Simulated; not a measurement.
Reactions of CH₄ClInO (`C[O][InH][Cl]`).

Program: an electronic-structure code. Geometries: PBE0-D4/def2-TZVP. ΔE: electronic, gas phase. CBS: MP2 limit from def2 TZ/QZ plus the TZ coupled-cluster correction, frozen cores. This one scheme is used for every species. Double bonds are as drawn, so ΔE can hold a change between cis and trans. DFT in def2-TZVPP. B3LYP here is the variant with VWN-RPA as its local correlation; programs differ in this. Open shells (•) are unrestricted, without spin–orbit coupling. Elements past krypton have def2 core potentials. For Ge, In, Se, Zr outer-core shells are correlated without core-valence functions, which leaves a few kJ/mol of doubt a bond. Scalar relativity is left out up to krypton. One conformer a species, not always the lowest.

| reaction | B3LYP-D4 (kcal/mol) | PBE-D4 (kcal/mol) | CCSD(T)/CBS(def2) (kcal/mol) |
| --- | --- | --- | --- |
| `C[O][InH][Cl]` + `C/C(Cl)=N\[SiH3]` → `C[O][In]([Cl])[Cl]` + `C/C=N\[SiH3]` | -26.7 | -24.1 | -29.0 |
| `C[O][InH][Cl]` + `CCNC` → `CC[N](C)[InH][Cl]` + CH₃OH | 4.5 | 4.3 | 2.8 |
| `C[O][InH][Cl]` + `C#[C][Zr]([Cl])([Cl])[O]C` → `C[O][InH][O]C` + `C#[C][Zr]([Cl])([Cl])[Cl]` | 24.0 | 22.6 | 23.0 |
| `C[O][InH][Cl]` + `CN[SiH3]` → `CN(C)[SiH3]` + `[OH][InH][Cl]` | -7.2 | -8.0 | -8.1 |
| `C[O][InH][Cl]` → `[CH3]`• + `[O][InH][Cl]`• | 91.6 | 97.0 | 98.4 |
| `C[O][InH][Cl]` → `[Cl][InH2]` + `C=O` | 30.4 | 32.2 | 33.9 |
| `C[O][InH][Cl]` + `F[SiH2][GeH3]` → `[Cl][InH][GeH3]` + `CO[SiH2]F` | -32.1 | -28.4 | -31.3 |
| `C[O][InH][Cl]` + `C[SiH]1C[Se]1` → `C[O][InH][CH3]` + `Cl[SiH]1C[Se]1` | 12.8 | 11.7 | 12.5 |
| `C[O][InH][Cl]` + `CCO` → `C[O][In]([CH3])[Cl]` + CH₃OH | -4.8 | -4.6 | -5.9 |
| `C[O][InH][Cl]` + H₂ → `C[O][InH2]` + HCl | 25.1 | 24.5 | 26.1 |

Largest T1 diagnostic: 0.017, for `C[O][InH2]`.

Wall-clock times of runs on species here (2 to 15 atoms): PBE-D4/def2-TZVPP single point (28 runs), 0.1 to 14 s each on 2 to 4 threads, plus one NVIDIA H100 GPU for one of the runs; PBE0-D4/def2-TZVP vibrational analysis (25 runs), 0.15 s to 3.9 min each on 2 to 4 threads, plus one NVIDIA H100 GPU for one of the runs. They ran on various AMD EPYC, Arm Neoverse and Intel Xeon processors (where recorded). Some hosts and some GPUs were shared, and the program was a development build.
